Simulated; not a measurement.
Calculated with an electronic-structure code (gas phase, PBE0-D4/def2-TZVP geometries, no zero-point term in ΔE). CBS: MP2 limit from def2 TZ/QZ plus the TZ coupled-cluster correction, frozen cores. DFT in def2-TZVPP. B3LYP here is the variant with VWN-RPA as its local correlation; programs differ in this. Elements past krypton have def2 core potentials. For Sn outer-core shells are correlated without core-valence functions, which leaves a few kJ/mol of doubt a bond. Scalar relativity is left out up to krypton. One conformer a species, not always the lowest.

`[CH3][SnH]([OH])[OH]` + `[NH2][Zn][NH2]` → `[CH3][SnH]([NH2])[OH]` + `[NH2][Zn][OH]`  (redistribution)

```tsv
level	ΔE (kJ/mol)	difference from CCSD(T)/CBS
PBE-D4	8.1	2.6
r2SCAN-D4	8.3	2.8
PBE0-D4	6.8	1.3
ωB97X-V	7.3	1.8
ωB97M-V	7.7	2.2
B2PLYP	7.3	1.8
PBE	8.9	3.4
PBE0	7.5	2.0
B3LYP	8.5	3.0
HF/def2-TZVPP	4.0	-1.5
MP2/def2-TZVPP	5.4	-0.1
CCSD/def2-TZVPP	4.2	-1.3
CCSD(T)/def2-TZVPP	4.6	-0.9
HF/def2-QZVPP	3.3	-2.2
MP2/CBS(def2)	6.2	0.7
CCSD/CBS(def2)	5.0	-0.5
CCSD(T)/CBS	5.5	0
```

Largest T1 diagnostic among the species: 0.017.

CCSD(T)/CBS has its own doubt, a few kJ/mol and more with outer-core shells, so smaller differences from it don't rank the levels.

Wall-clock times of runs on species here (6 to 11 atoms): PBE-D4/def2-TZVPP single point (4 runs), 1.1 to 2.1 s each; CCSD(T)/def2-TZVPP single point (2 runs), 2.4 to 2.5 min each. They ran on 4 threads of Arm Neoverse V2 (where recorded). Some hosts were shared, and the program was a development build.
